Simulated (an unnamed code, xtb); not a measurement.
One start, two levels: H7NSi3 (intended: SMILES N1[SiH2][SiH2][SiH2]1), all coordinates scaled by 1.40.

```xyz
11

N      0.3054    -1.2011     1.7087
Si    -1.6818     0.1668     0.9796
Si    -0.3771     0.9661    -1.7153
Si     1.7320    -0.8381    -0.3370
H      0.9429    -0.4637     2.7985
H     -1.9650     1.7851     2.2203
H     -3.3359    -1.0280     0.7106
H     -1.2671     0.0796    -3.3460
H      0.1752     2.9475    -1.7954
H      2.0182    -2.6042    -1.3544
H      3.4532     0.1901     0.1305
```
Charge 0, spin multiplicity 1.

With GFN2-xTB (xtb 6.7.1) the first stationary point (minimum) lies 333.5 kcal/mol below the start; the intended bonds are there; point group C2v.

What does PBE0/def2-TZVP, restricted (unnamed code) give from the same start?

The same connectivity: the first stationary point (minimum) lies 396.7 kcal/mol below the start; the intended bonds are there; point group C2v.
Bond lengths (Å): N1–Si2 1.742, N1–Si4 1.742, N1–H5 1.009, Si2–Si3 2.349, Si2–H6 1.492, Si2–H7 1.492, Si3–Si4 2.349, Si3–H8 1.486, Si3–H9 1.486, Si4–H10 1.492, Si4–H11 1.492; angles (°): Si2–N1–Si4 109.6, Si2–N1–H5 125.2, Si4–N1–H5 125.2, N1–Si2–Si3 87.9, N1–Si2–H6 113.5, N1–Si2–H7 113.5, Si3–Si2–H6 117.4, Si3–Si2–H7 117.3, H6–Si2–H7 106.6, Si2–Si3–Si4 74.6, Si2–Si3–H8 117.2, Si2–Si3–H9 117.2, Si4–Si3–H8 117.2, Si4–Si3–H9 117.2 (the first ones only).  Bonds are judged by distance (1.2 times the sum of covalent radii, 1.32 for bridging hydrogen, 1.5 where pieces are held stiffly; atoms across a flat four-ring of two O, N, S or halogen bridges, and doubly bridged s-block atoms, are not joined).
